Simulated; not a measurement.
Consider the formal exchange of groups at the Se–Sn bond: `[SeH][SnH3]` + `CS[SiH3]` → `CS[SiH2][SeH]` + `[SnH4]`.

Isolated molecules relaxed with PBE0-D4/def2-TZVP; ΔE leaves out vibrations. CCSD(T)/CBS adds triple-zeta CCSD(T) − MP2 to the extrapolated MP2 energy (def2 sets, frozen cores). def2 core potentials past Kr. For Se, Sn outer-core shells are correlated without core-valence functions, which leaves a few kJ/mol of doubt a bond. Scalar relativity is left out up to krypton. Each species was taken in one conformer, which may not be the lowest.

```json
{"species": "`[SeH][SnH3]`", "CCSD(T)/def2-TZVPP energy (Eh)": "-2616.18252"}
{"species": "`CS[SiH3]`", "CCSD(T)/def2-TZVPP energy (Eh)": "-728.43966"}
{"species": "`CS[SiH2][SeH]`", "CCSD(T)/def2-TZVPP energy (Eh)": "-3128.59833"}
{"species": "`[SnH4]`", "CCSD(T)/def2-TZVPP energy (Eh)": "-216.02110"}
```

Question: Work out ΔE.

Answer: ΔE = (-3128.59833) + (-216.02110) − (-2616.18252) − (-728.43966) = 0.00275 Eh = +1.7 kcal/mol. CCSD(T)/CBS gives +3.1 kcal/mol.

Largest T1 diagnostic among the species: 0.013.

The D4 term adds −1.5 kcal/mol with B3LYP and −0.8 kcal/mol with PBE0; it sums over pairs of atoms, weighted by their polarisabilities, and B3LYP, whose exchange is more repulsive, gets the larger term. In def2-TZVPP, CCSD(T) changes the Hartree–Fock value by −3.9 kcal/mol (the triples alone add −0.5 kcal/mol) and MP2 changes it by −4.0 kcal/mol.

B3LYP here is the variant with VWN-RPA as its local correlation; programs differ in this.

Wall-clock times of runs on species here (5 to 10 atoms): PBE0-D4/def2-TZVPP single point (4 runs), 0.6 to 4.2 s each; PBE0-D4/def2-TZVP relaxation (4 runs), 2.6 to 89 s each; CCSD(T)/def2-TZVPP single point (4 runs), 4.3 s to 3.1 min each; PBE0-D4/def2-TZVP vibrational analysis (3 runs), 22 to 39 s each. They ran on 2 to 4 threads of various AMD EPYC and Arm Neoverse processors (where recorded). Some hosts were shared with other jobs. The program was a development build.
